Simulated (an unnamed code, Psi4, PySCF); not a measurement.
C6H6O, charge -1, doublet (typed; the unrestricted solution is spin-contaminated), geometry from GFN2-xTB (a state made from the parent by changing its charge; the spin is typed, not shown lowest) (in this run its highest filled SCF level lies above zero, so its values depend strongly on the basis, on diffuse functions most of all). Base run: MP2/STO-3G run with PySCF.

PySCF was given this input:
```python
from pyscf import gto, scf, mp

mol = gto.Mole()
mol.atom = '''
    O     2.30324766   -0.29044936   -0.28643210
    C     0.91161207   -0.12210984   -0.11657696
    C     0.08230356   -1.14396439   -0.51884983
    C    -1.35179185   -0.97435132   -0.34554535
    C    -1.82996128    0.19529056    0.21165716
    C    -0.99354446    1.21468726    0.61234545
    C     0.44236935    1.05263351    0.44230941
    H     2.70457944    0.51868873    0.04940787
    H     0.48497307   -2.04922457   -0.95231280
    H    -2.02104399   -1.76934461   -0.65687925
    H    -2.90810189    0.31686675    0.33928197
    H    -1.37718144    2.13113254    1.04953689
    H     1.12486915    1.84236136    0.75038290
'''
mol.basis = 'sto-3g'
mol.charge = -1
mol.spin = 1
mol.verbose = 4
mol.build()

mf = scf.UHF(mol)
mf.kernel()

pt = mp.MP2(mf)
pt.kernel()
print('E(MP2) = %.10f' % pt.e_tot)
```

The same geometry, method and basis name were run in the unnamed code and Psi4 and PySCF, at each program's defaults and at the settings that a row names. The base is PySCF at its defaults. Differences at the defaults can come from grids, fitting, cores and function types together.

```tsv
code and settings	ΔE vs base (mEh)	basis functions	E (Eh)	SCF cycles
PySCF, defaults (exact integrals, spherical functions, all electrons correlated)	0.000	41	-301.86616	18
Psi4, defaults (density fitting with its default set, spherical functions, all electrons correlated)	-0.666	41	-301.86682	22
unnamed code, defaults (factorised integrals, spherical functions, frozen core)	2.862	41	-301.86329	-
PySCF, frozen core	2.828	41	-301.86333	18
Psi4, exact integrals, spherical functions, frozen core	2.830	41	-301.86333	22
unnamed code, high accuracy, frozen core	2.830	41	-301.86333	-
```

Open shells are given as the SCF converged; they aren't shown to be the lowest states, and a large step between rows can be another state.
